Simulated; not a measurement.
Reactions of `S[CH2][ZnH]`.

Computed with an electronic-structure code on PBE0-D4/def2-TZVP structures; ΔE is electronic, products minus reactants. CCSD(T)/CBS is the MP2 limit (def2-TZVPP, def2-QZVPP) plus CCSD(T) − MP2 in def2-TZVPP, frozen cores. This one scheme is used for every species. DFT in def2-TZVPP. Scalar relativity is left out up to krypton. Each species was taken in one conformer, which may not be the lowest.

| reaction | ωB97M-V (kJ/mol) | HF/CBS(def2) (kJ/mol) | B2PLYP (kJ/mol) | CCSD(T)/CBS(def2) (kJ/mol) |
| --- | --- | --- | --- | --- |
| `S[CH2][ZnH]` + `O[SiH3]` → `[SiH3][O][ZnH]` + CH₃SH | -93 | -122 | -100 | -97 |
| `S[CH2][ZnH]` + CH₃OH → `CO[CH2][ZnH]` + H₂S | 36 | 33 | 36 | 41 |
| `S[CH2][ZnH]` + `OB[SiH3]` → `[SiH3]BOCS` + `[ZnH2]` | 57 | 47 | 59 | 65 |
| `S[CH2][ZnH]` + `CCS` → `CCSCS` + `[ZnH2]` | 27 | 29 | 33 | 32 |
| `S[CH2][ZnH]` + H₂ → `[ZnH2]` + CH₃SH | -40 | -69 | -41 | -32 |
| `S[CH2][ZnH]` + H–F → `F[CH2][ZnH]` + H₂S | 51 | 37 | 51 | 65 |
| `S[CH2][ZnH]` + `N=CO` → `O/C=[N]/[ZnH]` + CH₃SH | -45 | -58 | -53 | -46 |
| `S[CH2][ZnH]` + `NCF` → `FC[NH][ZnH]` + CH₃SH | -38 | -47 | -42 | -39 |
| `S[CH2][ZnH]` + `BNC` → `B[N](C)[ZnH]` + CH₃SH | -35 | -42 | -39 | -38 |
| `S[CH2][ZnH]` + `C[SiH2]N` → `C[SiH2][NH][ZnH]` + CH₃SH | -57 | -67 | -61 | -61 |

Largest T1 diagnostic: 0.017, for `O/C=[N]/[ZnH]`.

Wall-clock times of runs on species here (2 to 13 atoms): PBE0-D4/def2-TZVPP single point (23 runs), 0.05 to 5.5 s each; PBE0-D4/def2-TZVP vibrational analysis (19 runs), 0.15 s to 2.6 min each. They ran on 2 to 4 threads of various AMD EPYC, Arm Neoverse and Intel Xeon processors (where recorded). Some hosts were shared, and the program was a development build.
